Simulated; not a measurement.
Gas-phase electronic energies from the program, PBE0-D4/def2-TZVP geometries. CCSD(T)/CBS adds triple-zeta CCSD(T) − MP2 to the extrapolated MP2 energy (def2 sets, frozen cores). DFT in def2-TZVPP. B3LYP here is the variant with VWN-RPA as its local correlation; programs differ in this. Scalar relativity is left out up to krypton. Each species was taken in one conformer, which may not be the lowest.

Consider the formal exchange of groups at a Zn–C bond: `[F][Zn][CH]1CO1` + `NCCS` → `[F][Zn][CH2]S` + `NCC1CO1`.

```csv
level,ΔE (kJ/mol),difference from CCSD(T)/CBS
PBE-D4,-13.0,3.3
PBE0-D4,-15.6,0.7
B3LYP-D4,-14.3,2.0
r2SCAN,-15.4,0.9
MP2/def2-TZVPP,-13.7,2.6
CCSD(T)/def2-TZVPP,-14.4,1.9
HF/def2-QZVPP,-22.3,-6.0
SCS-MP2/def2-QZVPP,-15.1,1.2
HF/CBS(def2),-22.4,-6.1
MP2/CBS(def2),-15.6,0.7
CCSD(T)/CBS,-16.3,0
```

Largest T1 diagnostic among the species: 0.016.

In def2-TZVPP, CCSD(T) changes the Hartree–Fock value by +7.3 kJ/mol (the triples alone add +1.0 kJ/mol) and MP2 changes it by +8.0 kJ/mol.

CCSD(T)/CBS has its own doubt, a few kJ/mol, so smaller differences from it don't rank the levels.

Wall times of runs on species here (7 to 12 atoms): PBE-D4/def2-TZVPP single point (4 runs), 1 to 3.1 s each; CCSD(T)/def2-TZVPP single point (2 runs), 45 s to 4.6 min each. They ran on 2 to 4 threads of various AMD EPYC and Arm Neoverse processors (where recorded). Some hosts were shared, so the times are rough. The program was a development build.
